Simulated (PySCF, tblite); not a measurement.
Isomers of [C7H14P]+ (charge +1), one GFN2-xTB conformer each. Single-point energies are computed at PBE0/pcSseg-1 (PySCF, gas phase, no added dispersion term), electronic only.

```tsv
SMILES	GFN2-xTB relative energy (kJ/mol)
C#CC[P@H+](C)C(C)C	67.1
C=C[P@+]1(C)C[C@@H](C)C1	0.0
CCCC[P@@H+]1C=C1C	142.4
```

Conformers: `[CH:1]#[C:2][CH2:3][P@H+:4]([CH3:5])[CH:6]([CH3:7])[CH3:8]` (charge +1) with C2–C3–P4–C5 -53°, C3–P4–C6–C7 179°; `[CH2:1]=[CH:2][P@+:3]1([CH3:4])[CH2:5][C@@H:6]([CH3:7])[CH2:8]1` (charge +1) with C1–C2–P3–C4 -172°, C2–P3–C5–C6 -106°, P3–C5–C6–C7 -130°, C5–C6–C8–P3 9°, C2–P3–C8–C6 106°; `[CH3:1][CH2:2][CH2:3][CH2:4][P@@H+:5]1[CH:6]=[C:7]1[CH3:8]` (charge +1) with C1–C2–C3–C4 176°, C2–C3–C4–P5 -58°, C3–C4–P5–C6 173°.

**Question.** What does PBE0/pcSseg-1 give for the same structures?

**Answer.** 
```
                  SMILES  PBE0/pcSseg-1 E (Eh)  PBE0/pcSseg-1 (kJ/mol)  GFN2-xTB (kJ/mol)  point group
C=C[P@+]1(C)C[C@@H](C)C1            -615.74432                     0.0                0.0           C1
      C#CC[P@H+](C)C(C)C            -615.70615                   100.2               67.1           C1
       CCCC[P@@H+]1C=C1C            -615.69675                   124.9              142.4           C1
```

Both levels put the same isomer lowest; measured from each level's own lowest isomer, the values differ by up to 33.1 kJ/mol (C#CC[P@H+](C)C(C)C: 67.1 against 100.2). As drawn, the lowest has a four-membered ring, which the highest lacks; the highest has a three-membered ring, which the lowest lacks.

**Question.** Which frontier levels and rotational constants go with these structures?

**Answer.** 
```
                  SMILES  HOMO (eV, PBE0/pcSseg-1)  LUMO (eV)       A, B, C (MHz)
C=C[P@+]1(C)C[C@@H](C)C1                    -12.75      -5.69    2485, 1293, 1020
      C#CC[P@H+](C)C(C)C                    -12.05      -3.89  3217, 970.1, 794.5
       CCCC[P@@H+]1C=C1C                    -12.92      -5.39  2833, 889.0, 732.4
```

**Question.** What happens when harmonic zero-point energies from GFN2-xTB frequencies are added?

**Answer.** 
```csv
SMILES,ZPE (kJ/mol),electronic (kJ/mol),with ZPE (kJ/mol)
C=C[P@+]1(C)C[C@@H](C)C1,492.7,0.0,0.0
C#CC[P@H+](C)C(C)C,483.3,100.2,90.8
CCCC[P@@H+]1C=C1C,488.3,124.9,120.5
```

The zero-point energies span 9.4 kJ/mol. The order is unchanged.

Wall-clock times with 22 atoms in the input, where recorded: PBE0/pcSseg-1 NMR shielding in PySCF (3 runs), 35 s to 2.1 min each. They ran on one thread of Arm Neoverse V2 (where recorded). Each time covers all that its run computed. Some hosts were shared with other jobs.
